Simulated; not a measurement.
Nudged elastic band run: C2H9BFN

Input:

```yaml
crystal:
  periodic: [false, false, false]
  atoms:
    - { symbol: B, position_ang: [-0.12673, 0.136395, 0.261221] }
    - { symbol: C, position_ang: [-0.172298, 0.591202, 1.769694] }
    - { symbol: H, position_ang: [-1.030171, 0.144986, 2.298531] }
    - { symbol: H, position_ang: [0.733458, 0.356811, 2.350287] }
    - { symbol: H, position_ang: [-0.328085, 1.682478, 1.834204] }
    - { symbol: "N", position_ang: [1.083365, -0.429973, -0.252684] }
    - { symbol: H, position_ang: [1.229609, -0.548927, -1.25535] }
    - { symbol: H, position_ang: [1.964244, -0.34992, 0.255837] }
    - { symbol: C, position_ang: [-1.384971, 0.230262, -0.683115] }
    - { symbol: H, position_ang: [-2.181752, -0.442552, -0.321617] }
    - { symbol: H, position_ang: [-1.827889, 1.239845, -0.661863] }
    - { symbol: H, position_ang: [-1.195346, -0.029832, -1.736001] }
    - { symbol: F, position_ang: [0.579349, -3.064778, 0.340885] }
    - { symbol: H, position_ang: [0.740517, -2.133395, 0.139368] }
basis:
  gaussian: { orbitals: def2-mTZVP }
hamiltonian:
  xc: pbe
  dispersion: d4
neb:
  order_check: false
  images: 5
  f_tol: 0.05
  max_iterations: 60
  final_atoms:
    - { symbol: B, position_ang: [0.075962, -0.75383599, -0.85205252] }
    - { symbol: C, position_ang: [-0.14721805, -0.02607902, 2.72217106] }
    - { symbol: H, position_ang: [-1.13200386, 0.24784499, 3.12231808] }
    - { symbol: H, position_ang: [0.58840484, -0.03514147, 3.53643385] }
    - { symbol: H, position_ang: [0.15821211, 0.70546371, 1.96285886] }
    - { symbol: "N", position_ang: [1.33015796, -0.15963211, -1.07165516] }
    - { symbol: H, position_ang: [2.20792599, -0.63753731, -0.88332739] }
    - { symbol: H, position_ang: [1.44382342, 0.7814169, -1.43348308] }
    - { symbol: C, position_ang: [-1.30252974, -0.04591455, -1.12094066] }
    - { symbol: H, position_ang: [-1.88803363, 0.02427107, -0.18959759] }
    - { symbol: H, position_ang: [-1.21053244, 0.9694809, -1.53232614] }
    - { symbol: H, position_ang: [-1.91752454, -0.6354722, -1.81983118] }
    - { symbol: F, position_ang: [0.07592414, -2.03006869, -0.36769938] }
    - { symbol: H, position_ang: [-0.19926822, -1.02219423, 2.26652824] }
  initial_path:
    images:
      - { positions_ang: [[-0.12673, 0.136395, 0.261221], [-0.172298, 0.591202, 1.769694], [-1.030171, 0.144986, 2.298531], [0.733458, 0.356811, 2.350287], [-0.328085, 1.682478, 1.834204], [1.083365, -0.429973, -0.252684], [1.229609, -0.548927, -1.25535], [1.964244, -0.34992, 0.255837], [-1.384971, 0.230262, -0.683115], [-2.181752, -0.442552, -0.321617], [-1.827889, 1.239845, -0.661863], [-1.195346, -0.029832, -1.736001], [0.579349, -3.064778, 0.340885], [0.740517, -2.133395, 0.139368]] }
      - { positions_ang: [[-0.07734201, 0.08049547, 0.17180959], [-0.13048587, 0.43171397, 1.82528263], [-1.04516183, 0.05924895, 2.29526819], [0.71048742, 0.03433951, 2.36246285], [-0.14169537, 1.50270066, 1.97000341], [1.18483366, -0.34102838, -0.41073282], [1.42261235, -0.73983035, -1.1347825], [1.94328301, 0.001786, -0.18019998], [-1.36762768, 0.14904028, -0.7416169], [-2.10586715, -0.59232138, -0.40953525], [-1.85031736, 1.13278455, -0.6549197], [-1.1604178, -0.03807676, -1.80433868], [0.28881703, -2.54279208, 0.4283383], [0.4121816, -1.75545842, 0.62235785]] }
      - { positions_ang: [[-0.02795402, 0.02459594, 0.08239818], [-0.08867374, 0.27222593, 1.88087126], [-1.06015265, -0.0264881, 2.29200538], [0.68751684, -0.28813198, 2.3746387], [0.04469426, 1.32292331, 2.10580282], [1.28630232, -0.25208377, -0.56878164], [1.61561569, -0.93073369, -1.01421501], [1.92232203, 0.353492, -0.61623695], [-1.35028436, 0.06781855, -0.8001188], [-2.02998231, -0.74209075, -0.49745349], [-1.87274571, 1.02572409, -0.64797639], [-1.12548959, -0.04632153, -1.87267636], [-0.00171495, -2.02080616, 0.5157916], [0.08384619, -1.37752184, 1.1053477]] }
      - { positions_ang: [[0.02143397, -0.0313036, -0.00701323], [-0.04686162, 0.1127379, 1.93645989], [-1.07514348, -0.11222515, 2.28874256], [0.66454626, -0.61060346, 2.38681456], [0.23108389, 1.14314597, 2.24160223], [1.38777098, -0.16313915, -0.72683045], [1.80861904, -1.12163704, -0.89364751], [1.90136104, 0.70519799, -1.05227393], [-1.33294104, -0.01340317, -0.8586207], [-1.95409746, -0.89186013, -0.58537174], [-1.89517407, 0.91866364, -0.64103309], [-1.09056139, -0.05456629, -1.94101403], [-0.29224692, -1.49882024, 0.6032449], [-0.24448921, -0.99958527, 1.58833755]] }
      - { positions_ang: [[0.03960998, -0.27214773, -0.28869299], [-0.08031376, 0.06646559, 2.19836361], [-1.09409694, 0.00779823, 2.56660107], [0.63916579, -0.4187828, 2.77002099], [0.2067933, 0.99725188, 2.14868777], [1.36856664, -0.16197014, -0.84177202], [1.94172136, -0.96027046, -0.89020747], [1.7488485, 0.73060429, -1.17934365], [-1.32280394, -0.0242403, -0.94606069], [-1.93207618, -0.58648306, -0.45344702], [-1.66696019, 0.93560273, -0.93813077], [-1.36621577, -0.2482016, -1.90061975], [-0.16952324, -1.67590305, 0.27959681], [-0.22941555, -1.00712159, 1.81440112]] }
      - { positions_ang: [[0.05778599, -0.51299186, -0.57037276], [-0.1137659, 0.02019329, 2.46026734], [-1.1130504, 0.12782161, 2.84445957], [0.61378531, -0.22696213, 3.15322742], [0.18250271, 0.85135779, 2.05577332], [1.3493623, -0.16080112, -0.95671359], [2.07482368, -0.79890389, -0.88676743], [1.59633596, 0.7560106, -1.30641336], [-1.31266684, -0.03507742, -1.03350067], [-1.91005491, -0.28110599, -0.32152231], [-1.43874632, 0.95254181, -1.23522845], [-1.64187016, -0.4418369, -1.86022547], [-0.04679955, -1.85298587, -0.04405129], [-0.21434188, -1.01465791, 2.04046468]] }
      - { positions_ang: [[0.075962, -0.75383599, -0.85205252], [-0.14721805, -0.02607902, 2.72217106], [-1.13200386, 0.24784499, 3.12231808], [0.58840484, -0.03514147, 3.53643385], [0.15821211, 0.70546371, 1.96285886], [1.33015796, -0.15963211, -1.07165516], [2.20792599, -0.63753731, -0.88332739], [1.44382342, 0.7814169, -1.43348308], [-1.30252974, -0.04591455, -1.12094066], [-1.88803363, 0.02427107, -0.18959759], [-1.21053244, 0.9694809, -1.53232614], [-1.91752454, -0.6354722, -1.81983118], [0.07592414, -2.03006869, -0.36769938], [-0.19926822, -1.02219423, 2.26652824]] }
```

Launched with:

```bash
$ dft run input.yaml --threads 4 --pin off --max-ram 5120MiB --backend cpu --events-out ev --progress --plain --runs-dir out
```

Output, in part (warnings, iteration lines):

```
NEB end point (image 0): max|allowed force component| = 4.385e-3 eV/Å (the criterion of neb.relax_end_points is 1.000e-2)
NEB end point (image 6): max|allowed force component| = 1.970e-2 eV/Å (the criterion of neb.relax_end_points is 1.000e-2)
NEB iter   1: max|band force component| = 1.121e1 eV/Å  barrier→ = 4.6201 eV  barrier← = 5.8671 eV  Δτ_max = 0.2000 Å  (206 SCF iters)
NEB iter   2: max|band force component| = 2.432e0 eV/Å  barrier→ = 2.9692 eV  barrier← = 4.2161 eV  Δτ_max = 0.1981 Å  (174 SCF iters)
NEB iter   3: max|band force component| = 1.287e0 eV/Å  barrier→ = 2.3708 eV  barrier← = 3.6178 eV  Δτ_max = 0.1992 Å  (169 SCF iters)
NEB iter   4: max|band force component| = 6.691e-1 eV/Å  barrier→ = 2.0938 eV  barrier← = 3.3407 eV  Δτ_max = 0.2000 Å  (160 SCF iters)
NEB iter   5: max|band force component| = 1.632e0 eV/Å  barrier→ = 1.9813 eV  barrier← = 3.2283 eV  Δτ_max = 0.0997 Å  (156 SCF iters)
NEB iter   6: max|band force component| = 2.307e-1 eV/Å  barrier→ = 1.9556 eV  barrier← = 3.2025 eV  CI = image 3  Δτ_max = 0.1214 Å  (151 SCF iters)
NEB iter   7: max|band force component| = 2.033e-1 eV/Å  barrier→ = 1.9301 eV  barrier← = 3.1770 eV  CI = image 3  Δτ_max = 0.1976 Å  (145 SCF iters)
NEB iter   8: max|band force component| = 3.862e-1 eV/Å  barrier→ = 1.8506 eV  barrier← = 3.0975 eV  CI = image 3  Δτ_max = 0.0997 Å  (153 SCF iters)
NEB iter   9: max|band force component| = 4.875e-1 eV/Å  barrier→ = 1.7813 eV  barrier← = 3.0282 eV  CI = image 3  Δτ_max = 0.0999 Å  (147 SCF iters)
NEB iter  10: max|band force component| = 8.098e-1 eV/Å  barrier→ = 1.6754 eV  barrier← = 2.9224 eV  CI = image 3  Δτ_max = 0.0997 Å  (147 SCF iters)
NEB iter  11: max|band force component| = 8.916e-1 eV/Å  barrier→ = 1.5911 eV  barrier← = 2.8380 eV  CI = image 3  Δτ_max = 0.1972 Å  (150 SCF iters)
NEB iter  12: max|band force component| = 1.121e0 eV/Å  barrier→ = 1.4046 eV  barrier← = 2.6515 eV  CI = image 3  Δτ_max = 0.1962 Å  (154 SCF iters)
NEB iter  13: max|band force component| = 2.430e0 eV/Å  barrier→ = 1.3340 eV  barrier← = 2.5809 eV  CI = image 2  Δτ_max = 0.1000 Å  (152 SCF iters)
NEB iter  14: max|band force component| = 8.727e-1 eV/Å  barrier→ = 1.3974 eV  barrier← = 2.6444 eV  CI = image 2  Δτ_max = 0.1986 Å  (147 SCF iters)
NEB iter  15: max|band force component| = 1.049e0 eV/Å  barrier→ = 1.4469 eV  barrier← = 2.6938 eV  CI = image 2  Δτ_max = 0.1965 Å  (158 SCF iters)
NEB iter  16: max|band force component| = 5.789e-1 eV/Å  barrier→ = 1.4378 eV  barrier← = 2.6847 eV  CI = image 2  Δτ_max = 0.1977 Å  (147 SCF iters)
NEB iter  17: max|band force component| = 5.911e-1 eV/Å  barrier→ = 1.4278 eV  barrier← = 2.6747 eV  CI = image 2  Δτ_max = 0.1774 Å  (150 SCF iters)
NEB iter  18: max|band force component| = 3.029e-1 eV/Å  barrier→ = 1.4189 eV  barrier← = 2.6659 eV  CI = image 2  Δτ_max = 0.2000 Å  (148 SCF iters)
NEB iter  19: max|band force component| = 9.924e-1 eV/Å  barrier→ = 1.4164 eV  barrier← = 2.6633 eV  CI = image 2  Δτ_max = 0.1018 Å  (153 SCF iters)
NEB iter  20: max|band force component| = 3.127e-1 eV/Å  barrier→ = 1.4146 eV  barrier← = 2.6615 eV  CI = image 2  Δτ_max = 0.1913 Å  (149 SCF iters)
NEB iter  21: max|band force component| = 2.282e-1 eV/Å  barrier→ = 1.4122 eV  barrier← = 2.6591 eV  CI = image 2  Δτ_max = 0.0871 Å  (149 SCF iters)
NEB iter  22: max|band force component| = 1.776e-1 eV/Å  barrier→ = 1.4086 eV  barrier← = 2.6555 eV  CI = image 2  Δτ_max = 0.1665 Å  (151 SCF iters)
NEB iter  23: max|band force component| = 1.774e-1 eV/Å  barrier→ = 1.4033 eV  barrier← = 2.6503 eV  CI = image 2  Δτ_max = 0.1995 Å  (150 SCF iters)
NEB iter  24: max|band force component| = 3.819e-1 eV/Å  barrier→ = 1.3868 eV  barrier← = 2.6337 eV  CI = image 2  Δτ_max = 0.1002 Å  (147 SCF iters)
NEB iter  25: max|band force component| = 3.494e-1 eV/Å  barrier→ = 1.3738 eV  barrier← = 2.6207 eV  CI = image 2  Δτ_max = 0.1003 Å  (153 SCF iters)
NEB iter  26: max|band force component| = 2.946e-1 eV/Å  barrier→ = 1.3594 eV  barrier← = 2.6064 eV  CI = image 2  Δτ_max = 0.0996 Å  (148 SCF iters)
NEB iter  27: max|band force component| = 3.023e-1 eV/Å  barrier→ = 1.3440 eV  barrier← = 2.5909 eV  CI = image 2  Δτ_max = 0.0501 Å  (147 SCF iters)
NEB iter  28: max|band force component| = 2.904e-1 eV/Å  barrier→ = 1.3354 eV  barrier← = 2.5823 eV  CI = image 2  Δτ_max = 0.0501 Å  (152 SCF iters)
NEB iter  29: max|band force component| = 2.148e-1 eV/Å  barrier→ = 1.3251 eV  barrier← = 2.5721 eV  CI = image 2  Δτ_max = 0.1003 Å  (152 SCF iters)
NEB iter  30: max|band force component| = 2.384e-1 eV/Å  barrier→ = 1.3029 eV  barrier← = 2.5498 eV  CI = image 2  Δτ_max = 0.1004 Å  (149 SCF iters)
NEB iter  31: max|band force component| = 5.993e-1 eV/Å  barrier→ = 1.2756 eV  barrier← = 2.5225 eV  CI = image 2  Δτ_max = 0.0501 Å  (149 SCF iters)
NEB iter  32: max|band force component| = 2.565e-1 eV/Å  barrier→ = 1.2626 eV  barrier← = 2.5095 eV  CI = image 2  Δτ_max = 0.0998 Å  (151 SCF iters)
NEB iter  33: max|band force component| = 2.615e-1 eV/Å  barrier→ = 1.2312 eV  barrier← = 2.4781 eV  CI = image 2  Δτ_max = 0.1005 Å  (147 SCF iters)
NEB iter  34: max|band force component| = 3.443e-1 eV/Å  barrier→ = 1.2038 eV  barrier← = 2.4507 eV  CI = image 2  Δτ_max = 0.0502 Å  (143 SCF iters)
NEB iter  35: max|band force component| = 2.672e-1 eV/Å  barrier→ = 1.1862 eV  barrier← = 2.4331 eV  CI = image 2  Δτ_max = 0.0501 Å  (150 SCF iters)
NEB iter  36: max|band force component| = 2.721e-1 eV/Å  barrier→ = 1.1698 eV  barrier← = 2.4167 eV  CI = image 2  Δτ_max = 0.1005 Å  (149 SCF iters)
NEB iter  37: max|band force component| = 2.772e-1 eV/Å  barrier→ = 1.1337 eV  barrier← = 2.3806 eV  CI = image 2  Δτ_max = 0.1004 Å  (150 SCF iters)
NEB iter  38: max|band force component| = 2.902e-1 eV/Å  barrier→ = 1.0966 eV  barrier← = 2.3436 eV  CI = image 2  Δτ_max = 0.2000 Å  (149 SCF iters)
NEB iter  39: max|band force component| = 3.633e-1 eV/Å  barrier→ = 1.0190 eV  barrier← = 2.2660 eV  CI = image 2  Δτ_max = 0.2000 Å  (147 SCF iters)
NEB iter  40: max|band force component| = 3.823e-1 eV/Å  barrier→ = 0.9400 eV  barrier← = 2.1869 eV  CI = image 2  Δτ_max = 0.2000 Å  (148 SCF iters)
NEB iter  41: max|band force component| = 4.495e-1 eV/Å  barrier→ = 0.8630 eV  barrier← = 2.1099 eV  CI = image 2  Δτ_max = 0.2000 Å  (143 SCF iters)
NEB iter  42: max|band force component| = 4.503e-1 eV/Å  barrier→ = 0.7987 eV  barrier← = 2.0456 eV  CI = image 2  Δτ_max = 0.2000 Å  (147 SCF iters)
NEB iter  43: max|band force component| = 6.937e-1 eV/Å  barrier→ = 0.7774 eV  barrier← = 2.0244 eV  CI = image 2  Δτ_max = 0.2000 Å  (151 SCF iters)
NEB iter  44: max|band force component| = 2.916e0 eV/Å  barrier→ = 1.0968 eV  barrier← = 2.3438 eV  CI = image 4  Δτ_max = 0.2000 Å  (154 SCF iters)
NEB iter  45: max|band force component| = 1.046e0 eV/Å  barrier→ = 0.8048 eV  barrier← = 2.0517 eV  CI = image 2  Δτ_max = 0.2000 Å  (153 SCF iters)
NEB iter  46: max|band force component| = 3.284e0 eV/Å  barrier→ = 1.5011 eV  barrier← = 2.7480 eV  CI = image 4  Δτ_max = 0.1004 Å  (154 SCF iters)
NEB iter  47: max|band force component| = 3.493e0 eV/Å  barrier→ = 1.2459 eV  barrier← = 2.4929 eV  CI = image 4  Δτ_max = 0.2000 Å  (149 SCF iters)
NEB iter  48: max|band force component| = 1.501e0 eV/Å  barrier→ = 1.0607 eV  barrier← = 2.3077 eV  CI = image 2  Δτ_max = 0.2000 Å  (150 SCF iters)
NEB iter  49: max|band force component| = 3.842e0 eV/Å  barrier→ = 2.0859 eV  barrier← = 3.3329 eV  CI = image 4  Δτ_max = 0.1000 Å  (155 SCF iters)
NEB iter  50: max|band force component| = 3.949e0 eV/Å  barrier→ = 2.0042 eV  barrier← = 3.2511 eV  CI = image 4  Δτ_max = 0.1991 Å  (148 SCF iters)
NEB iter  51: max|band force component| = 3.575e0 eV/Å  barrier→ = 2.1357 eV  barrier← = 3.3826 eV  CI = image 4  Δτ_max = 0.1951 Å  (155 SCF iters)
NEB iter  52: max|band force component| = 3.146e0 eV/Å  barrier→ = 1.9621 eV  barrier← = 3.2090 eV  CI = image 4  Δτ_max = 0.1998 Å  (159 SCF iters)
NEB iter  53: max|band force component| = 3.172e0 eV/Å  barrier→ = 1.6814 eV  barrier← = 2.9283 eV  CI = image 4  Δτ_max = 0.2000 Å  (146 SCF iters)
NEB iter  54: max|band force component| = 1.985e0 eV/Å  barrier→ = 1.8061 eV  barrier← = 3.0531 eV  CI = image 2  Δτ_max = 0.1980 Å  (147 SCF iters)
NEB iter  55: max|band force component| = 2.240e0 eV/Å  barrier→ = 1.5998 eV  barrier← = 2.8467 eV  CI = image 2  Δτ_max = 0.1991 Å  (154 SCF iters)
NEB iter  56: max|band force component| = 6.502e0 eV/Å  barrier→ = 1.3795 eV  barrier← = 2.6265 eV  CI = image 2  Δτ_max = 0.0997 Å  (151 SCF iters)
NEB iter  57: max|band force component| = 2.267e0 eV/Å  barrier→ = 1.2641 eV  barrier← = 2.5110 eV  CI = image 2  Δτ_max = 0.2000 Å  (148 SCF iters)
NEB iter  58: max|band force component| = 2.084e0 eV/Å  barrier→ = 1.0417 eV  barrier← = 2.2886 eV  CI = image 2  Δτ_max = 0.1995 Å  (152 SCF iters)
NEB iter  59: max|band force component| = 1.500e0 eV/Å  barrier→ = 0.8854 eV  barrier← = 2.1323 eV  CI = image 2  Δτ_max = 0.1985 Å  (153 SCF iters)
NEB iter  60: max|band force component| = 1.589e0 eV/Å  barrier→ = 0.8123 eV  barrier← = 2.0592 eV  CI = image 2  Δτ_max = 0.1985 Å  (152 SCF iters)
Error: NEB band did not converge after 60 iterations: max|band force component| = 1.59e0 eV/Å (threshold 5.0e-2); raise `neb.max_iterations` in a new run, which can start from the last band evaluated (`neb.initial_path`, with `crystal.atoms` and `neb.final_atoms` set to its first and last images), …
```

The run ended unconverged. The band didn't meet its force threshold, so its energies are provisional: the largest band force was still 1.59 eV/Å, and over the last iterations the top moved between 0.81 and 1.04 eV. Neighbouring images lie up to 2.8 Å apart, so the band is torn or far too coarse. The orbitals stay closed-shell, which can raise the energy where a bond breaks towards radicals; this wasn't checked here.

Final band (atoms are numbered from 1 in the order of the input):

| image | path coordinate (Å) | energy (eV) | B1–C2 (Å) | F13–H14 (Å) | B1–F13 (Å) |
| --- | --- | --- | --- | --- | --- |
| 0 | 0.00 | 0.00 | 1.58 | 0.97 | 3.28 |
| 1 | 2.79 | 0.25 | 1.57 | 0.96 | 3.62 |
| 2 | 5.58 | 0.81 | 1.58 | 0.95 | 3.74 |
| 3 | 8.08 | 0.24 | 1.58 | 0.96 | 3.74 |
| 4 | 10.44 | 0.25 | 1.58 | 0.94 | 3.02 |
| 5 | 12.79 | -0.37 | 2.57 | 1.85 | 1.40 |
| 6 | 15.14 | -1.25 | 3.65 | 2.83 | 1.37 |

The run took 5.1 min on 4 threads of Arm Neoverse V2 (shared host), peak memory 0.18 GiB.
